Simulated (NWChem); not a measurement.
|  | SMILES | formula | geometry optimised at |
|---|---|---|---|
| A | [F][WH]([F])([F])([F])[F] | WHF5 | PBE0/def2-SVP |
| B | [Mo](=[O])([F])([Cl])=[S] | MoSOClF | PBE0/def2-SVP |
| C | Nc1ccco1 | C4H5NO | PBE0/def2-SVP |
| D | [Se]=[Sn] | SnSe, singlet | PBE0/def2-SVP |

Rank by dipole moment, lowest first, as NWChem gives it at M06-L/def2-SVP; def2 core potentials past Kr. Flexible species stand in one conformer each, which need not be the lowest.

A (0.14 D), B (0.68 D), C (1.83 D), D (2.79 D)
